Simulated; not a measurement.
Born–Oppenheimer molecular dynamics of H$_{6}$OSSi$_{3}$ (11 atoms, charge 0, multiplicity 1). It starts at the highest image of a converged band. Of that band: Neighbouring images differ by up to 1.4 eV, so the band resolves the path poorly. A vibrational analysis at the climbing image gives one clearly imaginary mode, 889i cm⁻¹: a first-order saddle point.

The calculation used an electronic-structure code, RKS B3LYP-D4/def2-SVP.

```yaml
ensemble: NVE (velocity Verlet)
time_step: 0.5 fs
steps_asked: 200
starting_velocities_drawn_for: 300 K
seed: 2882
```

First frame:

```xyz
11
Properties=species:S:1:pos:R:3
O -1.618 2.053 1.126
Si -0.113 1.540 0.629
Si 0.234 -0.801 0.999
Si 0.923 -1.009 -1.226
S -0.421 0.556 -1.913
H -2.255 1.391 1.425
H 0.273 1.785 -0.938
H 1.116 -1.174 2.146
H -1.095 -1.472 1.149
H 0.660 -2.276 -1.966
H 2.361 -0.650 -1.410
```

(1) What does the run give?

(2) What happens to the structure?

(3) How do temperature and energy run in time?

## Answers

(1) All steps were run.

```
steps done                                               : 200
time covered                                             : 100 fs
mean temperature over the second half                    : 1230 K
spread of the potential energy over the second half      : 28.8 meV per atom
mean potential energy of the second half above the start : -98.3 meV per atom
```

The conserved energy stayed within 0.28 meV per atom of its start (net change -0.02 meV per atom), so the integration is sound. The system heated up, since it started high on the potential surface and ran downhill. A run of 0.1 ps of so small a system gives no equilibrium averages. The orbitals stay closed-shell, which can raise the energy where a bond breaks towards radicals; this wasn't checked here.

(2) The step under study would form S5–H7 and break Si2–H7. These pairs go: S5–H7 1.71 → 3.41 Å, Si2–H7 1.63 → 1.67 Å. In the last frame they stand as before the step (other bonds may differ from the relaxed reactants and products). Also joined: Si2–S5 2.74 → 2.44 Å. It ends as one piece, H6OSSi3. Pairs count as bonded within 1.25 times the sum of covalent radii (0.12 Å more for H–H). The details hang on the random start.

(3) 
| time (fs) | T (K) | potential energy less start (eV) | conserved less start (meV/atom) |
| --- | --- | --- | --- |
| 0.0 | 300 | 0.000 | 0.00 |
| 3.0 | 200 | 0.118 | 0.14 |
| 6.0 | 166 | 0.158 | 0.19 |
| 9.0 | 197 | 0.120 | 0.03 |
| 12.0 | 173 | 0.149 | 0.13 |
| 15.0 | 331 | -0.034 | 0.18 |
| 18.0 | 591 | -0.337 | 0.11 |
| 21.0 | 1039 | -0.860 | 0.02 |
| 24.0 | 1390 | -1.268 | 0.05 |
| 27.0 | 1419 | -1.301 | 0.04 |
| 30.0 | 1353 | -1.226 | -0.05 |
| 33.0 | 1111 | -0.942 | 0.15 |
| 36.0 | 993 | -0.805 | 0.08 |
| 39.0 | 835 | -0.623 | 0.01 |
| 42.0 | 756 | -0.528 | 0.23 |
| 45.0 | 1140 | -0.976 | 0.06 |
| 48.0 | 1308 | -1.173 | 0.03 |
| 51.0 | 1455 | -1.343 | 0.10 |
| 54.0 | 1626 | -1.542 | 0.06 |
| 57.0 | 1436 | -1.322 | 0.03 |
| 60.0 | 1078 | -0.904 | 0.08 |
| 63.0 | 751 | -0.522 | 0.26 |
| 66.0 | 838 | -0.624 | 0.13 |
| 69.0 | 1215 | -1.064 | 0.04 |
| 72.0 | 1482 | -1.373 | 0.17 |
| 75.0 | 1676 | -1.601 | 0.01 |
| 78.0 | 1569 | -1.476 | 0.02 |
| 81.0 | 1317 | -1.181 | 0.18 |
| 84.0 | 1147 | -0.984 | 0.09 |
| 87.0 | 968 | -0.776 | 0.08 |
| 90.0 | 938 | -0.740 | 0.18 |
| 93.0 | 1061 | -0.884 | 0.09 |
| 96.0 | 1159 | -1.000 | 0.02 |
| 99.0 | 1176 | -1.019 | 0.08 |

The run took 13 min on 2 threads of Arm Neoverse V1, with other jobs on the host, peak memory 0.29 GiB.
